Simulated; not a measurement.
The neptunium ion Np14+, 79 electrons, occupied as [Xe] 4f14 5d10 6s1.

Method: Dirac Kohn-Sham, BLYP, spin-unpolarised, spherical densities, finite nucleus; Fermi nuclear charge, rms radius 5.7436 fm; computed with a radial shooting solver on a logarithmic mesh with Libxc functionals.

Energy parts (hartree):
part                       energy
total                 -28810.0843
kinetic                35446.4022
electron-nucleus      -73802.8901
Hartree                10027.2965
exchange-correlation    -480.8929

Orbitals (lengths in bohr, moments of r in powers of bohr; r(90%) holds 90 % of the orbital's charge):
orbital  occ.  eigenvalue (hartree)      <r^2>  r(90%)   <1/r>
1s1/2       2             -4372.527  0.0002542  0.0249   124.8
2s1/2       2             -827.1430   0.003737  0.0881   31.65
2p1/2       2             -799.1049   0.002565  0.0762   31.64
2p3/2       4             -650.6480   0.003728  0.0899   23.08
3s1/2       2             -216.0498    0.02417   0.214   11.51
3p1/2       2             -203.0909    0.02167   0.206   11.42
3p3/2       4             -168.7848    0.02777   0.231   9.160
3d3/2       4             -147.9991    0.02081   0.207   9.063
3d5/2       6             -141.0777    0.02243   0.214   8.611
4s1/2       2             -61.78749     0.1117   0.450   4.939
4p1/2       2             -55.88986     0.1111   0.453   4.833
4p3/2       4             -46.87734     0.1383   0.504   4.054
4d3/2       4             -37.41695     0.1372   0.511   3.877
4d5/2       6             -35.76201     0.1458   0.526   3.718
4f5/2       6             -23.33035     0.1380   0.532   3.458
4f7/2       8             -22.89347     0.1422   0.539   3.399
5s1/2       2             -20.26798     0.4683   0.912   2.221
5p1/2       2             -17.92689     0.5035   0.951   2.117
5p3/2       4             -15.68654     0.6173    1.05   1.837
5d3/2       4             -12.17179     0.7402    1.16   1.645
5d5/2       6             -11.81602     0.7807    1.19   1.591
6s1/2       1              -9.08461      1.725    1.73   1.099
6p1/2       0              -8.20316      1.927    1.83   1.035
6p3/2       0              -7.54585      2.269    1.98  0.9345
7s1/2       0              -5.30167      4.745    2.83  0.6613

The highest occupied level is 6s1/2 at -247.20 eV. The electron density at the nucleus is 6.757e+06 e/bohr^3.

Timing: the calculation behind this took 0.18 s of wall time on one thread (processor not recorded).
